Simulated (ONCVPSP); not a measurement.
How hard is this silicon ONCV potential?

- Element: Si
- Generator: ONCVPSP 4.0.1
- Type: optimised norm-conserving Vanderbilt (ONCV)
- Functional: PBE
- Relativity: scalar-relativistic
- Frozen core: [Ne]
- Valence charge: 4
- Reference configuration: 3s1.5 3p2.5
- Partial waves: 3s: rc 1.95 bohr, ncon 4, nbas 7, qcut 3.3 1/bohr, 2 projectors, debl 0.8 Ha; 3p: rc 1.95 bohr, ncon 4, nbas 8, qcut 3.9 1/bohr, 3 projectors, debl 2 Ha; d scattering state at 0.15 Ha: rc 1.45 bohr, ncon 4, nbas 7, qcut 7.9 1/bohr, 1 projector
- Local potential: polynomial inside 1.00 bohr (lpopt 5, dvloc0 6 Ha)
- Core correction: Teter function, fcfact 3.25, rcfact 1.8

Q: For each optimised wave give the share of its norm inside rc, the residual kinetic energy above qcut (Ha) and the cutoffs (Ha) for errors of 10, 1, 0.1 and 0.01 mHa per electron.

A:

| wave | norm inside rc | residual KE | 10 mHa | 1 mHa | 0.1 mHa | 0.01 mHa |
| --- | --- | --- | --- | --- | --- | --- |
| 3s | 0.460 | 3.5e-03 | 4.1 | 12.2 | 28.9 | 34.4 |
| s projector 2 | 0.175 | 4.2e-03 | 4.5 | 7.6 | 23.1 | 41.2 |
| 3p | 0.272 | 8.9e-05 | 2.1 | 3.1 | 7.3 | 30.7 |
| p projector 2 | 0.133 | 5.6e-04 | 4.0 | 6.6 | 16.1 | 61.0 |
| p projector 3 | 0.117 | 1.0e-02 | 7.9 | 35.7 | 86.0 | 96.2 |
| d projector 1 | 0.035 | 5.5e-06 | 6.7 | 15.9 | 23.6 | 29.7 |

The occupied waves need 12 Ha and 29 Ha for 1 and 0.1 mHa. The cutoffs count occupied waves only; projector 3 of the p channel, the hardest unoccupied one, needs 36 Ha at the loose tolerance.

The ONCVPSP run behind this took 4.4 s of wall time on one thread (processor not recorded).
